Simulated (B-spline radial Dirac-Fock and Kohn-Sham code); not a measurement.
Level of theory: Dirac-Fock energy differences between relaxed states, corrected for Breit and QED terms; an atomic code on a B-spline grid. Free neutral atoms.

Question: Order these X-ray lines by photon energy, lowest first.
A. Zr Lγ3
B. Ba Lβ1
C. Nb Lβ3
D. Lr Mα1
E. V Kα1
F. I Lγ2

Answer: C (2337.9 eV), A (2509.5 eV), D (4220.8 eV), B (4828.3 eV), E (4950.7 eV), F (5049.8 eV).

Values without a named source are computed, but for edge energies of neutral atoms, which are taken from tables.
